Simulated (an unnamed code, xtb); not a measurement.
One start, two levels: Ga(Me)2Cl (intended: SMILES [CH3][Ga]([CH3])[Cl]), torsions set: C2-Ga1-C6-H7 = -60 deg, C6-Ga1-C2-H3 = 180 deg.

```xyz
10

Ga     0.2503     0.4940    -0.1716
C      1.5364    -0.9638     0.4646
H      2.5653    -0.6006     0.3922
H      1.4466    -1.8812    -0.1170
H      1.3384    -1.1885     1.5159
C     -1.7910     0.4667    -0.2915
H     -2.1097    -0.3358    -0.9624
H     -2.1458     1.4111    -0.7135
H     -2.2589     0.3162     0.6820
Cl     1.1684     2.2818    -0.7987
```
Charge 0, spin multiplicity 1.

With GFN2-xTB (xtb) the first stationary point (probably a shallow saddle point (39i cm⁻¹, 28i cm⁻¹; another run reaches a lower structure with the same bonds); C2v, probably held by the symmetry of the start) lies 0.44 kJ/mol below the start; after following the imaginary mode down by a further 0.29 kJ/mol, the intended bonds are there; point group C1.

Q: What does B3LYP (VWN5)/def2-TZVP, restricted in the unnamed code give from the same start?

A: The same connectivity: the first stationary point (saddle of order 2, 44i, 40i cm⁻¹; C2v, probably held by the symmetry of the start) lies 12.02 kJ/mol below the start; after following the imaginary mode down by a further 0.70 kJ/mol, the intended bonds are there; point group C2v.
Bond lengths (Å): Ga1–C2 1.972, Ga1–C6 1.972, Ga1–Cl10 2.195, C2–H3 1.092, C2–H4 1.090, C2–H5 1.091, C6–H7 1.092, C6–H8 1.092, C6–H9 1.090; angles (°): C2–Ga1–C6 132.8, C2–Ga1–Cl10 113.6, C6–Ga1–Cl10 113.6, Ga1–C2–H3 109.4, Ga1–C2–H4 112.0, Ga1–C2–H5 109.5, H3–C2–H4 109.1, H3–C2–H5 107.6, H4–C2–H5 109.2, Ga1–C6–H7 109.4, Ga1–C6–H8 109.5, Ga1–C6–H9 112.0, H7–C6–H8 107.6, H7–C6–H9 109.1 (the first ones only).  Bonds are judged by distance (1.2 times the sum of covalent radii, 1.32 for bridging hydrogen, 1.5 where pieces are held stiffly; atoms across a flat four-ring of two O, N, S or halogen bridges, and doubly bridged s-block atoms, are not joined).
